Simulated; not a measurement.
A made-up structure of CH$_{4}$B$_{2}$O, closed shell:

| atom | x (Å) | y (Å) | z (Å) |
| --- | --- | --- | --- |
| B1 | -1.4542 | -1.3227 | 0.4197 |
| O2 | -0.4765 | -0.4387 | 0.1388 |
| B3 | 0.4551 | 0.4119 | -0.1308 |
| C4 | 1.4563 | 1.3249 | -0.4204 |
| H5 | -2.5746 | -0.9149 | 0.4845 |
| H6 | 0.7684 | -0.4560 | -0.8172 |
| H7 | 1.2427 | 2.3741 | -0.5840 |
| H8 | 2.4954 | 1.0289 | -0.4959 |

It is relaxed with PBE-D4/def2-SVP and then PBE0-D4/def2-TZVP. Atoms count as bonded within 1.22 times the sum of their covalent radii (H–H: 0.88 Å). The end point is not checked to be a true minimum.

Problem. Does its bonding change? (Judge from chemistry; the calculation decides.)

Solution. By the calculation: No: no bond forms or breaks.

Where it ends: The first stage lowers the energy by 4.08 eV in 11 steps. It ends as CH₄B₂O ([BH][O][BH][CH2]):
```xyz
8
angstrom
B -1.6288 -0.5783 0.3584
O -0.5032 -0.3546 -0.0025
B 0.9374 -0.0827 -0.4663
C 1.3449 1.2749 -0.4166
H -2.7227 -0.7999 0.7087
H 1.4303 -1.1210 -0.7848
H 0.7130 2.0928 -0.0807
H 2.3417 1.5762 -0.7214
```

Labels in which every atom is bracketed show which atoms are joined, not bond orders.

For scale, one of the runs: PBE0-D4/def2-TZVP relaxation, 148 basis functions, launched by `dft run in.yaml --threads 2 --pin off --events-out ev --progress --plain --max-ram 4352MiB`. The run took about 14 s on 2 CPU threads of an Intel Xeon 6975P-C (shared host).
